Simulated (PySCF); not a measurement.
C4H8ClF. Atoms are numbered in the order given.

```xyz
14

C     -3.1265    -0.2531     0.1939
C     -1.7088    -0.8197     0.1513
C     -0.6390     0.2753     0.1815
C      0.7664    -0.2820     0.1235
F      0.9466    -0.9956    -1.0257
Cl     1.9904     1.0455     0.1807
H     -3.3154     0.4101    -0.6661
H     -3.2953     0.3370     1.1098
H     -3.8797    -1.0557     0.1691
H     -1.5702    -1.4258    -0.7587
H     -1.5546    -1.5049     1.0043
H     -0.7285     0.8812     1.0976
H     -0.7643     0.9634    -0.6711
H      0.9987    -0.9418     0.9735
```

Geometry optimised at B3LYP-D3(BJ)/def2-SVP. The structure was generated by enumeration; whether it is a known compound was not checked. Other conformers were not sampled.

These are r2SCAN/def2-TZVP run with PySCF values and carry that method's errors.

ESP charges are fitted to the potential on shells at 1.4 to 2.0 van der Waals radii. Atomic charges (e):

```csv
atom,meta-Löwdin,IAO,ESP fit
C1,-0.34,-0.42,-0.50
C2,-0.19,-0.25,0.33
C3,-0.21,-0.28,-0.13
C4,0.24,0.21,-0.07
F5,-0.29,-0.30,-0.13
Cl6,-0.13,-0.12,-0.13
H7,0.11,0.14,0.12
H8,0.11,0.14,0.12
H9,0.12,0.15,0.12
H10,0.11,0.14,-0.02
H11,0.10,0.13,-0.04
H12,0.12,0.15,0.06
H13,0.12,0.15,0.10
H14,0.12,0.15,0.16
```

Computed Mayer and Wiberg (Löwdin basis) orders of the bonds:
```csv
bond,Mayer,Wiberg
C1–C2,0.97,1.30
C2–C3,0.96,1.21
C3–C4,1.00,1.25
C4–F5,1.03,1.71
C4–Cl6,1.07,1.60
C1–H7,0.98,0.91
C1–H8,0.98,0.91
C1–H9,0.98,0.91
C2–H10,0.96,0.84
C2–H11,0.96,0.85
C3–H12,0.95,0.83
C3–H13,0.95,0.83
C4–H14,0.97,0.87
```
